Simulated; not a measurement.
Reactions of `[OH][Zr]([F])([Cl])[SeH]`.

Computed with an electronic-structure code on PBE0-D4/def2-TZVP structures; ΔE is electronic, products minus reactants. CBS: MP2 limit from def2 TZ/QZ plus the TZ coupled-cluster correction, frozen cores. This one scheme is used for every species. Elements past krypton have def2 core potentials. For Se, Zr outer-core shells are correlated without core-valence functions, which leaves a few kJ/mol of doubt a bond. Scalar relativity is left out up to krypton. Each species was taken in one conformer, which may not be the lowest.

Problem. Order these by ΔE at CCSD(T)/CBS, lowest first. (An estimate is asked.)
A. `[OH][Zr]([F])([Cl])[SeH]` + `C#C` → `C#[C][Zr]([OH])([F])[Cl]` + H₂Se
B. `[OH][Zr]([F])([Cl])[SeH]` + CH₃NH₂ → `C[NH][Zr]([OH])([F])[Cl]` + H₂Se
C. `[OH][Zr]([F])([Cl])[SeH]` + H–F → `[OH][Zr]([F])([F])[SeH]` + HCl
D. `[OH][Zr]([F])([Cl])[SeH]` + `CCO` → `CC[O][Zr]([OH])([F])[Cl]` + H₂Se
E. `[OH][Zr]([F])([Cl])[SeH]` + H₂S → `[OH][Zr]([F])([SH])[Cl]` + H₂Se
F. `[OH][Zr]([F])([Cl])[SeH]` + H–F → `[F][Zr]([F])([Cl])[SeH]` + H₂O

Solution. D (-45.2 kJ/mol), F (-33.1 kJ/mol), C (-8.5 kJ/mol), E (+9.7 kJ/mol), B (+32.5 kJ/mol), A (+75.6 kJ/mol).

Largest T1 diagnostic: 0.017, for `[OH][Zr]([F])([SH])[Cl]`.

Wall-clock times of runs on species here: PBE0-D4/def2-TZVP vibrational analysis (12 runs), 0.8 s to 2.4 min each. They ran on 2 to 4 threads of AMD EPYC 7R13 or Arm Neoverse V1 (where recorded), plus one NVIDIA H100 GPU for 2 of the runs. Some shared hosts and GPUs; development build.
